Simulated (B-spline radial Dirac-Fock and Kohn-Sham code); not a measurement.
**The L3-M23M23 Auger spectrum of Bh⁷⁵⁺**

System: bohrium as Bh⁷⁵⁺, configuration [Ar] 3d10 4s2 4p2 (predicted ground configuration).

Input of the calculation (task.json; shells as n, l, electrons):

```json
{"items": [{
  "Z": 107,
  "q": 75,
  "cfg": [[1, 0, 2], [2, 0, 2], [2, 1, 6], [3, 0, 2], [3, 1, 6], [3, 2, 10], [4, 0, 2], [4, 1, 2]],
  "A": 270,
  "rrms": 5.9733,
  "do": ["binding", "quiet", "double"]
}]}
```

Launch: `python xray_run.py task.json out`

Calculated with an atomic code on a B-spline grid, using Dirac-Fock energy differences between relaxed states, corrected for Breit and QED terms. The two-hole levels come from diagonalising the Coulomb interaction among the jj configurations; intensities are independent-particle Coulomb rates. Kinetic energies are from the vacuum level. Electron correlation is not included. Open outer shells are spectators and are not coupled to the holes.

```
kinetic energy (eV)  J  leading jj holes (weight)  leading LS term (weight)  intensity (%)
             2387.9  0                M2M2 (1.00)                ³P0 (0.66)            0.2
             4504.3  2                M2M3 (1.00)                ¹D2 (0.67)           34.8
             4518.9  1                M2M3 (1.00)                ³P1 (1.00)           15.0
             6585.1  0                M3M3 (1.00)                ¹S0 (0.66)           11.9
             6615.7  2                M3M3 (1.00)                ³P2 (0.67)           38.1
```

The strongest line, by its leading LS label ³P2, lies at 6615.7 eV. The mean weight of the leading component is 1.00 in jj and 0.73 in LS coupling, so jj labels describe these levels better.
